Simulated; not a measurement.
Results of a calculation; reference values are marked as such.
Species: Sg4+. Configuration: [Rn] 5f14 6d2 (the NIST ground configuration). Level of theory: scalar-relativistic Kohn-Sham, exchange-only B88, spin-polarised, spherical densities, finite nucleus; open shells are filled with parallel spins first (spin-orbit coupling, left out, can overturn this in heavy ions); Fermi nuclear charge, rms radius 5.97 fm (estimated from 0.836 A^(1/3) + 0.57 fm) (a radial shooting solver on a logarithmic mesh with Libxc functionals).

Unscreened Slater integrals over Kohn-Sham orbitals (hartree). They are taken over the spin-up orbitals.

F0(6d,6d): 0.47496
F2(6d,6d): 0.25785
F4(6d,6d): 0.17385
F0(6d,5f): 0.58593
F2(6d,5f): 0.18045
F4(6d,5f): 0.091683
G1(6d,5f): 0.074605
G3(6d,5f): 0.062701
G5(6d,5f): 0.049281
F0(6d,6p): 0.54168
F2(6d,6p): 0.26747
G1(6d,6p): 0.29840
G3(6d,6p): 0.18848
F0(6d,6s): 0.56918
G2(6d,6s): 0.14023
F0(5f,5f): 1.0529
F2(5f,5f): 0.53009
F4(5f,5f): 0.34998
F6(5f,5f): 0.25861
F0(5f,6p): 0.77290
F2(5f,6p): 0.32081
G2(5f,6p): 0.17651
G4(5f,6p): 0.13577
F0(5f,6s): 0.90887
G3(5f,6s): 0.25785
F0(6p,6p): 0.66554
F2(6p,6p): 0.36580
F0(6p,6s): 0.73082
G1(6p,6s): 0.43793
F0(6s,6s): 0.83224

Derived for the open shells (J is the average intra-shell exchange parameter used in DFT+U). 6d: Racah B = F2/49 - 5 F4/441 = 0.003291 hartree, C = 35 F4/441 = 0.01380 hartree, C/B = 4.19, F4/F2 = 0.674, J = (F2 + F4)/14 = 0.03084 hartree.

Run time: the run behind this took 0.28 s (wall time) on one thread of Intel Xeon 6975P-C. The host was shared with other jobs.
